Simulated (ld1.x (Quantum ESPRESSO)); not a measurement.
# Scattering properties, PAW potential for berkelium (Bk)

ld1.x (Quantum ESPRESSO) 7.5 input, shortened:

```
&input
   title='Bk', zed=97., rel=2, dft='PZ', iswitch=3,
   config='[Rn] 5f9 6d1 7s1 7p0', rel_dist='average'
 /
 &inputp
   pseudotype=3, lpaw=.true., tm=.true., lloc=-2, rcloc=1.05,
   nlcc=.true., new_core_ps=.true., rcore=1.00,
   which_augfun='PSQ', rmatch_augfun_nc=.true.
 /
8
6S  1  0   2.00   0.00  1.75  1.85  0.0
7S  2  0   1.00   0.00  1.75  1.85  0.0
6P  2  1   6.00   0.00  2.55  2.90  0.0
7P  3  1   0.00   0.00  2.55  2.90  0.0
6D  3  2   1.00   0.00  3.60  4.10  0.0
6D  3  2   0.00   0.40  3.60  4.10  0.0
5F  4  3   9.00   0.00  0.80  1.00  0.0
5F  4  3   0.00   0.60  0.80  1.00  0.0
 &test
   configts(1)='5f9 6s2 6p6 6d1 7s1 7p0'
 /
```

Open shells are filled in proportion to 2j + 1 (rel_dist='average').

The phase is arctan(r·u′/u) with u = r·R(r), unwrapped; energies in Ry, scanned from -6 to 5 Ry. A pole is an energy at which the radial function vanishes at the test radius. The pseudo phase is shifted by a multiple of π to meet the all-electron one at the reference energy, and phase errors are pseudo minus all-electron; the curves can meet again beyond the range given. Levels narrower than the energy grid can be missing from the lists of poles.

| channel | radius (bohr) | reference energy (Ry) | poles, all-electron | poles, pseudo | unbroken range about the reference energy with phases within 0.05 rad | phase error 1 Ry above the reference energy (rad) |
| --- | --- | --- | --- | --- | --- | --- |
| s | 4.46 | -0.30 | 0.14, 3.04 | 0.14, 3.03 | below 4.7 | -0.000 |
| p1/2 | 4.46 | -0.11 | 0.65, 3.72 | -0.28, 0.16, 1.66 | -0.2 to -0.1 | -2.869 |
| p3/2 | 4.46 | -0.07 | -1.52, 1.03, 4.35 | -1.52, 1.40 | below 0.2 | +0.060 |
| d3/2 | 4.46 | -0.09 | 0.11, 2.22 | -1.56, 0.10, 0.49, 4.84 | -0.6 to 0.5 | -2.477 |
| d5/2 | 4.46 | -0.07 | 0.18, 2.33 | 0.17, 3.67 | below 0.2 | +0.220 |
| f5/2 | 4.46 | -0.31 | -0.30, 1.63, 4.34 | -0.30, 1.63, 4.33 | the whole range | +0.000 |
| f7/2 | 4.46 | -0.20 | -0.18, 1.66, 4.38 | -0.18, 1.65, 4.38 | the whole range | +0.000 |

The ghost test of this file was not conclusive.

Phases in the s channel:

```
E (Ry)  all-electron  pseudo
 -6.00         1.476   1.476
 -5.74         1.474   1.474
 -5.48         1.471   1.471
 -5.22         1.469   1.469
 -4.96         1.466   1.466
 -4.70         1.463   1.463
 -4.44         1.459   1.459
 -4.18         1.455   1.455
 -3.92         1.452   1.452
 -3.66         1.447   1.447
 -3.40         1.441   1.441
 -3.14         1.435   1.435
 -2.88         1.428   1.428
 -2.62         1.420   1.420
 -2.36         1.410   1.410
 -2.10         1.397   1.397
 -1.84         1.381   1.381
 -1.58         1.360   1.360
 -1.32         1.328   1.328
 -1.06         1.277   1.277
 -0.80         1.171   1.171
 -0.54         0.793   0.793
 -0.28        -0.967  -0.967
 -0.02        -1.476  -1.476
  0.24        -1.615  -1.615
  0.50        -1.704  -1.704
  0.76        -1.800  -1.800
  1.02        -1.969  -1.970
  1.28        -2.499  -2.504
  1.54        -3.898  -3.905
  1.80        -4.386  -4.388
  2.06        -4.537  -4.538
  2.32        -4.611  -4.612
  2.58        -4.657  -4.658
  2.84        -4.691  -4.692
  3.10        -4.719  -4.720
  3.36        -4.744  -4.746
  3.62        -4.771  -4.773
  3.88        -4.801  -4.805
  4.14        -4.841  -4.847
  4.40        -4.903  -4.916
  4.66        -5.028  -5.066
  4.92        -5.444  -5.659
```

Timing: the run behind this needed 4 s (wall time) on one thread (processor not recorded).
